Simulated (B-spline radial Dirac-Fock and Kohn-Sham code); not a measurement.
Calculated with an atomic code on a B-spline grid, using Dirac-Fock energy differences between relaxed states, corrected for Breit and QED terms. Free neutral atoms.

Q: Order these X-ray lines by photon energy, lowest first.
A. Cf Kα1
B. Bk Kβ3
C. Cm Kα1
D. Rn Kβ3
E. Cf Kβ1
F. Lr Kβ2''

A: D (94233.9 eV), C (109259.8 eV), A (115029.7 eV), B (125402.0 eV), E (129809.3 eV), F (150984.3 eV).
